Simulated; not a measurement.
Results of a calculation; reference values are marked as such.
The potassium ion K2+, configuration [Ne] 3s2 3p4 3d1 (not the ground configuration).

Code: a radial shooting solver on a logarithmic mesh with Libxc functionals. Model: scalar-relativistic Kohn-Sham, TASK exchange with Perdew-Wang LDA correlation, spin-unpolarised, spherical densities, finite nucleus; meta-GGA in the generalised Kohn-Sham scheme; Fermi nuclear charge, rms radius 3.4349 fm.

Energy parts (eV):
part                      energy
total                 -16319.703
kinetic                16409.036
electron-nucleus      -38427.102
Hartree                 6580.757
exchange-correlation    -882.394

Orbitals (lengths in bohr, moments of r in powers of bohr):
| orbital | occ. | eigenvalue (eV) | <r> |
|---|---|---|---|
| 1s | 2 | -3569.805 | 0.08121 |
| 2s | 2 | -387.7513 | 0.3867 |
| 2p | 6 | -312.8859 | 0.3492 |
| 3s | 2 | -60.3879 | 1.238 |
| 3p | 4 | -42.0146 | 1.341 |
| 3d | 1 | -15.1405 | 1.729 |

The highest occupied level is 3d at -15.141 eV. Summed over all electrons, <r^2> = 16.93 bohr^2, which gives a Langevin (diamagnetic) susceptibility term of -13.4 x 10^-6 cm^3/mol. The electron density at the nucleus is 5209 e/bohr^3 (large components only).

Cost: the calculation behind this took 0.12 s of wall time on one thread (processor not recorded).
